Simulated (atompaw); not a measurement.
# Logarithmic derivatives: calcium (Ca), PAW (atompaw)

| Property | Result |
| --- | --- |
| Element | calcium (Ca) |
| Generator | atompaw 4.2.0.5 |
| Type | PAW |
| Functional | PBE |
| Relativity | scalar-relativistic |
| Frozen core | [Ne] |
| Valence charge | 10 |
| Reference configuration | 3s2 3p6 3d0 4s2 4p0 |
| Partial waves | 3s (bound): rc 1.30 bohr; 4s (bound): rc 3.00 bohr; 3p (bound): rc 1.60 bohr; 4p (bound, empty): rc 2.05 bohr; 3d (bound, empty): rc 3.00 bohr; 3d channel at 0.44 Ry: rc 3.00 bohr |
| Local potential | bessel scheme, radius 2.45 bohr |
| Core correction | smooth core density matched at 2.20 bohr |
| Augmentation charge | sinc compensation charge, radius 2.60 bohr; PAW radius 3.00 bohr; waves and projectors: custom rrkj vanderbiltortho |

The phase is arctan(r·u′/u) with u = r·R(r), unwrapped; energies in Ry, scanned from -5 to 5 Ry. A pole is an energy at which the radial function vanishes at the test radius. The pseudo phase is shifted by a multiple of π to meet the all-electron one at the reference energy, and phase errors are pseudo minus all-electron; the curves can meet again beyond the range given. Levels narrower than the energy grid can be missing from the lists of poles.

Task: For each channel, where are the poles, and over which energies does the pseudopotential scatter like the atom?

Result:

```csv
channel,radius (bohr),reference energy (Ry),"poles, all-electron","poles, pseudo",unbroken range about the reference energy with phases within 0.05 rad,phase error 1 Ry above the reference energy (rad)
s,3.02,-0.28,"-3.46, 1.72","-3.46, 1.53",below 2.2,-0.016
p,3.02,-0.10,"-2.01, 2.47","-2.01, 2.51",below 4.4,+0.003
d,3.02,-0.14,"0.15, 3.62","0.15, 4.11",below 1.5,+0.001
```

Phases in the d channel:

| E (Ry) | all-electron | pseudo |
| --- | --- | --- |
| -5.00 | 1.423 | 1.423 |
| -4.76 | 1.419 | 1.420 |
| -4.52 | 1.415 | 1.416 |
| -4.28 | 1.411 | 1.411 |
| -4.04 | 1.406 | 1.407 |
| -3.80 | 1.401 | 1.402 |
| -3.56 | 1.395 | 1.396 |
| -3.32 | 1.389 | 1.390 |
| -3.08 | 1.382 | 1.383 |
| -2.84 | 1.374 | 1.375 |
| -2.60 | 1.365 | 1.366 |
| -2.36 | 1.355 | 1.355 |
| -2.12 | 1.343 | 1.343 |
| -1.88 | 1.328 | 1.329 |
| -1.64 | 1.310 | 1.310 |
| -1.40 | 1.286 | 1.287 |
| -1.16 | 1.254 | 1.255 |
| -0.92 | 1.206 | 1.206 |
| -0.68 | 1.120 | 1.121 |
| -0.44 | 0.906 | 0.906 |
| -0.20 | -0.221 | -0.221 |
| 0.04 | -1.430 | -1.430 |
| 0.28 | -1.673 | -1.673 |
| 0.52 | -1.797 | -1.797 |
| 0.76 | -1.908 | -1.908 |
| 1.00 | -2.054 | -2.051 |
| 1.24 | -2.304 | -2.292 |
| 1.48 | -2.826 | -2.778 |
| 1.72 | -3.618 | -3.534 |
| 1.96 | -4.119 | -4.054 |
| 2.20 | -4.353 | -4.304 |
| 2.44 | -4.478 | -4.438 |
| 2.68 | -4.556 | -4.519 |
| 2.92 | -4.611 | -4.575 |
| 3.16 | -4.652 | -4.615 |
| 3.40 | -4.686 | -4.647 |
| 3.64 | -4.715 | -4.673 |
| 3.88 | -4.742 | -4.694 |
| 4.12 | -4.767 | -4.713 |
| 4.36 | -4.794 | -4.731 |
| 4.60 | -4.823 | -4.747 |
| 4.84 | -4.856 | -4.762 |

Cost: the atompaw run behind this took 7.9 s of wall time on one thread (processor not recorded).
